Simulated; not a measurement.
`F[SiH](F)[AlH2]` + `CCCS` → `CCC[S][AlH2]` + `F[SiH2]F`  (cleavage of the Al–Si bond)

Calculated with an electronic-structure code (gas phase, PBE0-D4/def2-TZVP geometries, no zero-point term in ΔE). CCSD(T)/CBS adds triple-zeta CCSD(T) − MP2 to the extrapolated MP2 energy (def2 sets, frozen cores). This one scheme is used for every species. DFT in def2-TZVPP. B3LYP here is the variant with VWN-RPA as its local correlation; programs differ in this. One conformer a species, not always the lowest.

`F[SiH](F)[AlH2]`:

```xyz
7

F    -1.364   -1.663   -0.182
Si   -0.960   -0.199    0.328
F    -0.935   -0.262    1.928
Al    1.308    0.362   -0.507
H    -2.101    0.686   -0.028
H     1.521    1.645   -1.416
H     2.532   -0.569   -0.123
```

`CCCS`:

Cartesian coordinates in Å:
```
C -0.873 0.491 -0.908
C 0.575 0.351 -0.475
C 0.746 -0.177 0.939
S 0.195 -1.885 1.202
H -1.431 1.134 -0.220
H -1.371 -0.480 -0.943
H -0.944 0.931 -1.905
H 1.068 1.329 -0.527
H 1.109 -0.307 -1.167
H 1.805 -0.199 1.210
H 0.247 0.470 1.665
H -1.125 -1.657 1.129
```

`CCC[S][AlH2]`:

Cartesian coordinates in Å:
```
C 1.043 1.835 -0.374
C 0.881 0.392 0.076
C -0.086 -0.371 -0.806
S -0.211 -2.143 -0.369
Al -1.780 -2.115 1.127
H 0.088 2.366 -0.354
H 1.738 2.374 0.273
H 1.431 1.889 -1.395
H 1.849 -0.118 0.074
H 0.520 0.361 1.110
H 0.246 -0.351 -1.847
H -1.079 0.083 -0.774
H -2.170 -3.482 1.818
H -2.470 -0.721 1.440
```

`F[SiH2]F`:

Z-matrix (Å, degrees):
```
Si
F 1 1.586
F 1 1.586 2 108.0
H 1 1.474 2 108.5 3 117.4
H 1 1.474 2 108.5 3 -117.4
```

```tsv
level	ΔE (kcal/mol)	difference from CCSD(T)/CBS
PBE-D4	-28.7	3.8
r2SCAN-D4	-32.4	0.1
PBE0-D4	-29.9	2.6
B3LYP-D4	-30.9	1.6
ωB97X-V	-30.5	2.0
ωB97M-V	-32.4	0.1
B2PLYP	-32.2	0.3
PBE	-28.4	4.1
r2SCAN	-32.3	0.2
PBE0	-29.6	2.9
B3LYP	-30.4	2.1
HF/def2-TZVPP	-32.8	-0.3
MP2/def2-TZVPP	-35.1	-2.6
SCS-MP2/def2-TZVPP	-33.9	-1.4
CCSD/def2-TZVPP	-31.8	0.7
CCSD(T)/def2-TZVPP	-32.2	0.3
HF/def2-QZVPP	-32.8	-0.3
MP2/def2-QZVPP	-35.2	-2.7
SCS-MP2/def2-QZVPP	-34.1	-1.6
HF/CBS(def2)	-32.8	-0.3
MP2/CBS(def2)	-35.3	-2.8
CCSD/CBS(def2)	-32.1	0.4
CCSD(T)/CBS	-32.5	0
```

Largest T1 diagnostic among the species: 0.012.

From PBE to PBE0 (25 % exact exchange), in def2-TZVPP and without D4, ΔE moves by −1.2 kcal/mol.

CCSD(T)/CBS has its own doubt, a few kJ/mol and more with outer-core shells, so smaller differences from it don't rank the levels.

Wall-clock times of runs on species here (5 to 14 atoms): PBE-D4/def2-TZVPP single point (4 runs), 0.55 to 6.6 s each; r2SCAN-D4/def2-TZVPP single point (4 runs), 1.1 to 10 s each; B97M-V/def2-TZVPP single point (2 runs), 1.9 to 15 s each; wB97M-V/def2-TZVPP single point (4 runs), 2 to 22 s each; MP2/def2-QZVPP single point (3 runs), 25 to 46 s each; PBE0-D4/def2-TZVP vibrational analysis (2 runs), 4.1 s to 3.3 min each. They ran on 2 to 4 threads of various Arm Neoverse and Intel Xeon processors. The hosts were shared with other jobs. The program was a development build.
